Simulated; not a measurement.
The nobelium ion No+, 101 electrons, occupied as [Rn] 5f14 7s1. Method: scalar-relativistic Kohn-Sham, r2SCAN, spin-polarised, spherical densities, finite nucleus; open shells are filled with parallel spins first (spin-orbit coupling, left out, can overturn this in heavy ions); meta-GGA in the generalised Kohn-Sham scheme; Fermi nuclear charge, rms radius 5.9 fm (estimated from 0.836 A^(1/3) + 0.57 fm); computed with a radial shooting solver on a logarithmic mesh with Libxc functionals.

X-ray form factor f0, the Fourier transform of the density (f0(0) = 101):

sin(theta)/lambda (1/angstrom)  f0 (electrons)
0.05                                    99.845
0.1                                     96.772
0.15                                    92.545
0.2                                     87.769
0.25                                    82.824
0.3                                     77.969
0.4                                     69.143
0.5                                     61.815
0.6                                     55.820
0.8                                     46.670
1                                       40.018
1.25                                    33.774
1.5                                     28.771
2                                       20.995

The run behind this took 0.43 s of wall time on one thread (processor not recorded).
